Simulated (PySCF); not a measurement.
Compound: NbCpOMe2, C₇H₁₁NbO (singlet state).
Bonds: Nb1–C2, Nb1–C3, Nb1–C4, Nb1–C5, Nb1–C6, Nb1–O12, Nb1–C13, Nb1–C17, C2–C3, C2–C6, C3–C4, C4–C5, C5–C6. Hydrogens: H7 on C2; H8 on C3; H9 on C4; H10 on C5; H11 on C6; H14, H15, H16 on C13; H18, H19, H20 on C17.

NICS = −σ at a ghost point: NICS(0) at the centroid of the ring atoms, NICS(1) 1 Å to either side along the normal of their mean plane, zz for the tensor component along that normal. Level: GIAO KT2/pcSseg-1 (def2-TZVP on Nb) (PySCF, non-relativistic apart from core potentials, gas phase) on the PBE0-D3(BJ)/def2-SVP geometry, one conformer. Atoms past krypton carry core potentials. Spin–orbit coupling is left out although an atom past zinc is present.

Ring bond lengths (Å): C2–C3 1.422, C3–C4 1.407, C4–C5 1.420, C5–C6 1.417, C6–C2 1.416.

Give the NICS values of each ring in ppm.

```json
{"ring": "C2–C3–C4–C5–C6", "type": "5-membered carbocycle", "NICS(0)": "-17.0", "NICS(1), two faces": "-20.5 / -9.9", "NICS(1)zz, two faces": "14.1 / -24.3", "rms pucker (Å)": "0.01", "centre to ring atoms, mean (Å)": "1.20"}
```

What can be read from them?

- C2–C3–C4–C5–C6: mean NICS(1)zz -5.1 ppm, shielded. C2, C3, C4, C5, C6 have four or more neighbours, and the NICS criterion for π rings isn't applied. The two faces differ by 38.4 ppm, so no symmetry operation interchanges them.

At the first NICS(1) probe listed for ring C2–C3–C4–C5–C6, 1 Å off the ring, what do the in-plane components average?

The isotropic value is a third of the trace: (3 × -20.5 − (14.1))/2 = -37.8 ppm.

What are the shieldings of the ring atoms and their hydrogens in the same run (means over atoms taken as equivalent)?

```csv
atoms,environment,σ isotropic (ppm),"principal values of the symmetric part, first atom (ppm)"
C2 (×5),"carbon bonded to 2 C, Nb and H",78.9,"24.8, 62.6, 152.9"
H7 (×5),hydrogen on carbon,25.27,"22.5, 24.5, 28.9"
```

How do the values depend on the level or the medium?

```csv
level,"NICS(0), C2–C3–C4–C5–C6","mean NICS(1)zz, C2–C3–C4–C5–C6"
"KT2/pcSseg-1 (def2-TZVP on Nb), gas",-17.0,-5.1
"PBE0/pcSseg-1 (def2-TZVP on Nb), gas",-17.5,-6.2
```

The geometry is the same throughout.

Wall time of the runs with 20 atoms in the input: PBE0/pcSseg-1 Nb:def2-TZVP NMR shielding, 97 s; KT2/pcSseg-1 Nb:def2-TZVP NMR shielding, 2.3 min. They ran on one thread of Intel Xeon Platinum 8259CL. The times give a sense of scale, and aren't a controlled comparison. The machines were shared with other jobs.
